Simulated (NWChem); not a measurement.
System: C$_{6}$H$_{14}$N, doublet; SMILES [N](C(C)C)C(C)C

Input file for NWChem:

```
start job
memory heap 200 mb stack 900 mb global 1100 mb
geometry units angstroms noautosym nocenter noautoz
  C      1.230511    -1.809232     0.444354
  C     -0.158184    -1.200019     0.212976
  C     -1.078195    -2.170036    -0.517116
  N      0.000000     0.000000    -0.563867
  C      0.158184     1.200019     0.212976
  C      1.078195     2.170036    -0.517116
  C     -1.230511     1.809232     0.444354
  H      1.707347    -2.043306    -0.519759
  H      1.886453    -1.116265     0.992869
  H      1.148610    -2.737607     1.030118
  H     -0.590797    -0.975404     1.213276
  H     -2.072644    -1.724982    -0.669598
  H     -1.201212    -3.104502     0.052089
  H     -0.663735    -2.412358    -1.507673
  H      0.590797     0.975404     1.213276
  H      1.201212     3.104502     0.052089
  H      0.663735     2.412358    -1.507673
  H      2.072644     1.724982    -0.669598
  H     -1.886453     1.116265     0.992869
  H     -1.707347     2.043306    -0.519759
  H     -1.148610     2.737607     1.030118
end
basis spherical
  * library 6-31g*
end
dft
  odft
  mult 2
  xc m06-2x
  iterations 150
end
cosmo
  dielec 3.9
end
task dft energy
```

Excerpt of the output:

```
             Northwest Computational Chemistry Package (NWChem) 7.3.0
             --------------------------------------------------------

                             Geometry "geometry" -> ""
                             -------------------------

 Output coordinates in angstroms (scale by  1.889725989 to convert to a.u.)

  No.       Tag          Charge          X              Y              Z
 ---- ---------------- ---------- -------------- -------------- --------------
    1 C                    6.0000     1.23051100    -1.80923200     0.44435400
    2 C                    6.0000    -0.15818400    -1.20001900     0.21297600
    3 C                    6.0000    -1.07819500    -2.17003600    -0.51711600
    4 N                    7.0000     0.00000000     0.00000000    -0.56386700
    5 C                    6.0000     0.15818400     1.20001900     0.21297600
    6 C                    6.0000     1.07819500     2.17003600    -0.51711600
    7 C                    6.0000    -1.23051100     1.80923200     0.44435400
    8 H                    1.0000     1.70734700    -2.04330600    -0.51975900
    9 H                    1.0000     1.88645300    -1.11626500     0.99286900
   10 H                    1.0000     1.14861000    -2.73760700     1.03011800
   11 H                    1.0000    -0.59079700    -0.97540400     1.21327600
   12 H                    1.0000    -2.07264400    -1.72498200    -0.66959800
   13 H                    1.0000    -1.20121200    -3.10450200     0.05208900
   14 H                    1.0000    -0.66373500    -2.41235800    -1.50767300
   15 H                    1.0000     0.59079700     0.97540400     1.21327600
   16 H                    1.0000     1.20121200     3.10450200     0.05208900
   17 H                    1.0000     0.66373500     2.41235800    -1.50767300
   18 H                    1.0000     2.07264400     1.72498200    -0.66959800
   19 H                    1.0000    -1.88645300     1.11626500     0.99286900
   20 H                    1.0000    -1.70734700     2.04330600    -0.51975900
   21 H                    1.0000    -1.14861000     2.73760700     1.03011800

 Effective nuclear repulsion energy (a.u.)     323.1124927115

                                 NWChem DFT Module
                                 -----------------

[...]

                                   COSMO solvation results
                                   -----------------------

                 gas phase energy =      -291.607245457146
                 sol phase energy =      -291.611220639880
 (electrostatic) solvation energy =         0.003975182734 (    2.49 kcal/mol)

                    DFT Final Alpha Molecular Orbital Analysis
                    ------------------------------------------

 Vector   27  Occ=1.000000D+00  E=-3.818006D-01
              MO Center=  3.0D-09, -3.4D-09,  2.0D-03, r^2= 5.1D+00
   Bfn.  Coefficient  Atom+Function         Bfn.  Coefficient  Atom+Function
  ----- ------------  ---------------      ----- ------------  ---------------
    18      0.249595   2 C  py               60      0.249595   5 C  py
    32     -0.207200   3 C  py               74     -0.207200   6 C  py
    46     -0.180132   4 N  py               19      0.128875   2 C  pz
    61     -0.128875   5 C  pz               33     -0.120582   3 C  pz
    36     -0.120544   3 C  py               75      0.120582   6 C  pz

 Vector   28  Occ=1.000000D+00  E=-3.295234D-01
              MO Center= -4.3D-09, -9.7D-09, -2.9D-01, r^2= 2.4D+00
   Bfn.  Coefficient  Atom+Function         Bfn.  Coefficient  Atom+Function
  ----- ------------  ---------------      ----- ------------  ---------------
    47      0.469334   4 N  pz               51      0.361870   4 N  pz
    48     -0.281340   4 N  s                19     -0.198551   2 C  pz
    61     -0.198551   5 C  pz              106     -0.189029  11 H  s
   114     -0.189029  15 H  s               105     -0.132865  11 H  s
   113     -0.132865  15 H  s                44     -0.108648   4 N  s

 Vector   29  Occ=1.000000D+00  E=-2.932406D-01
              MO Center=  1.3D-08,  1.1D-08, -2.0D-01, r^2= 2.7D+00
   Bfn.  Coefficient  Atom+Function         Bfn.  Coefficient  Atom+Function
  ----- ------------  ---------------      ----- ------------  ---------------
    45      0.537800   4 N  px               49      0.438348   4 N  px
     3      0.158388   1 C  px               87      0.158388   7 C  px
     6     -0.156986   1 C  s                90      0.156986   7 C  s
    17     -0.146371   2 C  px               59     -0.146371   5 C  px
     7      0.120251   1 C  px               91      0.120251   7 C  px

 Vector   30  Occ=0.000000D+00  E= 1.222983D-01
              MO Center= -2.1D-08, -8.6D-08,  6.9D-01, r^2= 7.4D+00
   Bfn.  Coefficient  Atom+Function         Bfn.  Coefficient  Atom+Function
  ----- ------------  ---------------      ----- ------------  ---------------
    20      0.781811   2 C  s                62      0.781811   5 C  s
   106     -0.682244  11 H  s               114     -0.682244  15 H  s
     6      0.651800   1 C  s                90      0.651800   7 C  s
   102     -0.619943   9 H  s               122     -0.619943  19 H  s
    34      0.523947   3 C  s                76      0.523946   6 C  s

 Vector   31  Occ=0.000000D+00  E= 1.557897D-01
              MO Center=  1.1D-07,  7.2D-07, -1.4D-01, r^2= 1.1D+01
   Bfn.  Coefficient  Atom+Function         Bfn.  Coefficient  Atom+Function
  ----- ------------  ---------------      ----- ------------  ---------------
     6      0.991193   1 C  s                90     -0.991193   7 C  s
    34      0.957004   3 C  s                76     -0.957004   6 C  s
   110     -0.645510  13 H  s               116      0.645511  16 H  s
   100     -0.641460   8 H  s               124      0.641460  20 H  s
   112     -0.596536  14 H  s               118      0.596536  17 H  s

[...]
```

Level: M06-2X/6-31G* (spherical d), spin-unrestricted, COSMO on the gas-phase geometry. In the optimisation the excess spin sits in b (C2, its own frame). Structure relaxed at the PBE0/def2-SVP, spin-unrestricted level. Not confirmed as a minimum by frequencies. No stability test was run on the SCF state. COSMO prints the solvation energy as gas minus solution, so a positive value is a stabilisation.
